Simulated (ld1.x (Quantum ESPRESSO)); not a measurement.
## What the settings do to the TM potential of neptunium (Np)

Base potential:

```
Element                 : Np
Generator               : ld1.x (Quantum ESPRESSO) 7.5
Type                    : norm-conserving Troullier–Martins (Kleinman–Bylander form)
Functional              : PBEsol
Relativity              : scalar-relativistic
Frozen core             : [Xe] 4f14 5d10
Valence charge          : 15
Reference configuration : 5f4 6s2 6p6 6d1 7s2 7p0
Partial waves           : 6p (bound): rc 2.75 bohr; 6d (bound): rc 4.20 bohr; 5f (bound): rc 1.75 bohr; 6s (bound): rc 1.70 bohr
Local potential         : the s channel
Core correction         : a·sin(br)/r model core inside 1.05 bohr
```

Occupied shells without a wave of their own: 7s. They enter only through the test configuration that unscreens the potential, and ld1.x also counts them in the model core charge.

Cutoffs, loose and tight: the cutoffs (Ry, on a coarse ladder) from which the occupation-weighted sum of valence levels, in a spherical-Bessel basis at the reference potential, stays within 10 and 1 mRy of its value at 400 Ry. They do not see the model core or the augmentation charge, which bear on the density cutoff. Test errors are all-electron minus pseudo excitation energies from the reference, over the configurations 5f4 6s2 6p6 6d1 7s1 7p0; 5f4 6s2 6p6 6d1 7s0 7p0; 5f4 6s2 6p6 6d0 7s0 7p0; 5f3 6s2 6p6 6d0 7s0 7p0; 5f5 6s2 6p6 6d0 7s2 7p0; 5f4 6s2 6p6 6d1 7s0 7p2; 5f4 6s2 6p6 6d1.5 7s1.5 7p0. A dash means not determined; rows that change the core or the reference have their own tests.

With those shells counted twice in exchange and correlation these files are broken, and their errors move erratically; no question is asked of them.

```csv
change,outcome,"cutoff, loose","cutoff, tight",bound ghosts,largest test error (meV)
base,generated,90 Ry,110 Ry,none,-1918
wave 6d (bound): rc 4.20 bohr becomes 6d (bound): rc 2.84 bohr,generated,90 Ry,110 Ry,none,-1982
wave 6d (bound): rc 4.20 bohr becomes 6d (bound): rc 3.06 bohr,generated,90 Ry,110 Ry,none,-1986
wave 6d (bound): rc 4.20 bohr becomes 6d (bound): rc 3.60 bohr,generated,90 Ry,110 Ry,none,-1983
wave 6d (bound): rc 4.20 bohr becomes 6d (bound): rc 3.80 bohr,generated,90 Ry,110 Ry,none,-1971
wave 6d (bound): rc 4.20 bohr becomes 6d (bound): rc 4.30 bohr,generated,90 Ry,110 Ry,none,-1898
wave 6d (bound): rc 4.20 bohr becomes 6d (bound): rc 4.62 bohr,generated,90 Ry,110 Ry,none,-1813
wave 6d (bound): rc 4.20 bohr becomes 6d (bound): rc 5.18 bohr,generated,90 Ry,110 Ry,none,-1641
wave 6d (bound): rc 4.20 bohr becomes 6d (bound): rc 5.48 bohr,generated,90 Ry,110 Ry,none,-1523
wave 6d (bound): rc 4.20 bohr becomes 6d (bound): rc 5.90 bohr,generated,90 Ry,110 Ry,none,-1379
wave 6d (bound): rc 4.20 bohr becomes 6d (bound): rc 6.20 bohr,generated,90 Ry,110 Ry,none,-1295
```

Reading the sweep of the d radius (base included, trends over the rows without a ghost): The loose cutoff stays near 90 Ry. The median size of the test errors (rows with all tests solved) stays near 360.8 meV.

Time and hardware: 11 timed runs behind this took 2 to 3 s of wall time each (median 2.1 s), on one thread (processor not recorded).
